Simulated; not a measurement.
Sc V, configuration [He] 2s2 2p5.75 3s2 3p5 4p0.25 (fractional occupations, a model configuration). All-electron calculation, scalar-relativistic Kohn-Sham, PBEsol, spin-polarised, spherical densities, finite nucleus; open shells are filled with parallel spins first; Fermi nuclear charge, rms radius 3.5459 fm. Program: a radial shooting solver on a logarithmic mesh with Libxc functionals.

Normalised radial functions P(r) = r R(r), r in bohr:

r,4p up
0.002709,0.0004
0.003528,0.0007
0.004557,0.0011
0.005934,0.0018
0.007665,0.0028
0.009981,0.0047
0.01289,0.0075
0.01679,0.0121
0.02169,0.0191
0.02824,0.0300
0.03648,0.0458
0.0475,0.0691
0.06135,0.0996
0.07989,0.1391
0.1032,0.1819
0.1344,0.2218
0.1736,0.2412
0.226,0.2194
0.292,0.1382
0.3802,-0.0125
0.4911,-0.1963
0.6395,-0.3552
0.826,-0.3868
1.076,-0.2204
1.389,0.1128
1.809,0.4893
2.337,0.6967
3.043,0.6355
3.931,0.3901
5.119,0.1480
6.612,0.0327
8.61,0.0033

4p up: eigenvalue -31.193 eV, 2 radial nodes at r = 0.373, 1.29 bohr, <r> = 2.70 bohr, 90 % of the charge inside 3.90 bohr.

Timing: the calculation behind this took 0.18 s of wall time on one thread of Arm Neoverse N1. The host was shared with other jobs.
